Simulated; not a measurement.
Rf6+, configuration [Rn] 5f12.

Calculated with a radial shooting solver on a logarithmic mesh with Libxc functionals: scalar-relativistic Kohn-Sham, r2SCAN, spin-polarised, spherical densities, finite nucleus; open shells are filled with parallel spins first (spin-orbit coupling, left out, can overturn this in heavy ions); meta-GGA in the generalised Kohn-Sham scheme; Fermi nuclear charge, rms radius 5.95 fm (estimated from 0.836 A^(1/3) + 0.57 fm).

Energy parts (hartree):
total: -38457.3380
kinetic: 48106.3506
electron-nucleus: -99708.2964
Hartree: 13734.2068
exchange-correlation: -589.5991

Orbitals (lengths in bohr, moments of r in powers of bohr; <r^-3> diverges for s and p1/2):
orbital,occ.,eigenvalue (hartree),<r^-3>,<r>
1s down,1,-5802.374,-,0.01124
1s up,1,-5802.374,-,0.01124
2s up,1,-1144.183,-,0.04711
2s down,1,-1144.183,-,0.04711
2p up,3,-902.0793,81710,0.04576
2p down,3,-902.0789,81710,0.04576
3s up,1,-302.7612,-,0.1221
3s down,1,-302.7407,-,0.1221
3p up,3,-237.1726,20860,0.1294
3p down,3,-237.1501,20870,0.1294
3d up,5,-190.7413,2027,0.1188
3d down,5,-190.7239,2027,0.1187
4s up,1,-85.06585,-,0.2613
4s down,1,-85.05668,-,0.2614
4p up,3,-63.70905,5855,0.2872
4p down,3,-63.70404,5853,0.2872
4d up,5,-45.92579,531.0,0.2967
4d down,5,-45.91881,530.8,0.2967
4f up,7,-28.44948,123.3,0.2850
4f down,7,-28.43286,123.2,0.2850
5s up,1,-22.50360,-,0.5268
5s down,1,-22.45236,-,0.5263
5p up,3,-15.61030,1546,0.5996
5p down,3,-15.54150,1552,0.5990
5d up,5,-9.36051,121.1,0.6843
5d down,5,-9.28330,121.5,0.6841
6s up,1,-5.69518,-,1.109
6s down,1,-5.64496,-,1.114
6p up,3,-3.90122,293.4,1.344
6p down,3,-3.87076,288.5,1.350
5f up,7,-3.56711,18.05,0.8805
5f down,5,-3.49536,17.96,0.8847

The highest occupied level is 5f down at -95.114 eV. The electron density at the nucleus is 1.95e+07 e/bohr^3 (large components only). Summed over all electrons, <r^2> = 37.56 bohr^2, which gives a Langevin (diamagnetic) susceptibility term of -29.8 x 10^-6 cm^3/mol. Spin moment in Bohr magnetons: 2. The density falls to 0.001 e/bohr^3 at r = 2.82 bohr.

Timing: the calculation behind this took 0.37 s of wall time on one thread (processor not recorded).
